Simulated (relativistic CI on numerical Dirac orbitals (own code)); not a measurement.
**Cubic crystal-field splitting of Th³⁺ by operator equivalents**

Problem. Th³⁺ (5f) sits in a cubic field with the Wybourne parameters B⁴₀ = 3890 and B⁶₀ = 1600 cm⁻¹. Find the levels of its ground J multiplet, neglecting the mixing with the other J.

Working.
1. One f electron has the ground level ²F5/2 with g_J = 6/7 and the Stevens factor β = 2/315. Rank 6 cannot act within J = 5/2.
2. Stevens form: B₄ = β B⁴₀/8 = 3.0873 cm⁻¹, in H = B₄(O₄⁰ + 5O₄⁴).
3. The eigenvalues of O₄⁰ + 5O₄⁴ for J = 5/2 are −240 (Γ7 doublet) and +120 (Γ8 quartet): E(Γ7) = -741.0, E(Γ8) = 370.5 cm⁻¹.
4. Order and energies above the lowest: Γ7 0.0, Γ8 1111.4 cm⁻¹. A Γ7 ground doublet has the isotropic |g| = 1.429.

Check. Diagonalising spin-orbit coupling (free-ion gap 3835 cm⁻¹, from a Dirac-Coulomb-Breit calculation) and field together in all 14 states gives Γ7 0.0, Γ8 863.6 cm⁻¹, with |g| = 1.481. The other multiplet starts at 3910 cm⁻¹; the differences from the hand values come from J mixing and grow with the ratio of the field to that gap. Here they are large, so operator equivalents within one J are not enough.
